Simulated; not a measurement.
PBE exchange is replaced step by step with exact exchange (0 % is PBE, 25 % PBE0; no dispersion term), basis def2-SVP. System: cis-Co(H2O)2(tfac)2 (C10H12CoF6O6). Charge 0, multiplicity 4. Geometry: PBE-D4/def2-SVP, each spin state at its own.

Left out: 35, 50 %, where a state is spin-contaminated, unstable or flagged.

Geometry of the quartet:

Cartesian coordinates in Å:
```
Co 0.500 -0.402 -1.284
O 2.165 0.318 -2.516
H 2.773 -0.236 -1.973
H 2.260 1.203 -2.108
O -0.152 -1.946 -2.701
H -0.836 -1.327 -3.049
H -0.668 -2.501 -2.081
O 0.750 1.240 -0.127
C -0.239 1.953 0.255
C -0.049 2.746 1.527
C -1.499 2.015 -0.408
C -1.810 1.301 -1.572
C -3.177 1.521 -2.243
F -3.017 2.112 -3.448
F -4.008 2.296 -1.511
F -3.791 0.334 -2.447
O -1.071 0.468 -2.199
H 1.020 2.993 1.664
H -0.360 2.100 2.376
H -0.666 3.664 1.557
H -2.268 2.679 0.004
O 2.114 -1.267 -0.417
C 2.174 -1.563 0.825
C 3.553 -1.810 1.391
C 1.040 -1.662 1.677
C -0.287 -1.493 1.248
C -1.405 -1.511 2.307
F -1.848 -0.240 2.502
F -0.997 -1.985 3.507
F -2.451 -2.252 1.901
O -0.717 -1.265 0.070
H 4.157 -0.883 1.298
H 4.068 -2.586 0.788
H 3.535 -2.122 2.451
H 1.206 -1.895 2.735
```

At PBE with 10 % exact exchange/def2-SVP, PBE with 15 % exact exchange/def2-SVP the charge 0 doublet is spin-contaminated (final ⟨S²⟩ up to 0.92, 0.75 for a pure state). The name describes the quartet; other states may take another shape.

HOMO and LUMO are taken over both spins.

| exact exchange (%) | HOMO (eV) | LUMO (eV) | gap (eV) | ⟨S²⟩ | doublet − quartet (kJ/mol) |
| --- | --- | --- | --- | --- | --- |
| 5 | -4.78 | -3.03 | 1.75 | 3.765 | 24.2 |
| 10 | -5.31 | -2.53 | 2.79 | 3.762 | 39.2 |

Estimate the row for 15 %.


```
exact exchange (%)  HOMO (eV)  LUMO (eV)  gap (eV)   ⟨S²⟩  doublet − quartet (kJ/mol)
                15      -5.85      -2.28      3.56  3.759                        52.8
```

Timing: 6 timed runs behind this (inputs of 35 atoms) took 6.5 to 16 s of wall time each (median 8.8 s), on one NVIDIA H100 GPU, with 2 threads of AMD EPYC 7R13. Launch command: `dft run in.yaml --threads 2 --pin off --events-out ev --progress --plain --max-ram 22528MiB --backend cuda --devices 0, --max-vram 18GiB`. The hosts and some GPUs were shared with other jobs. The program was a development build.
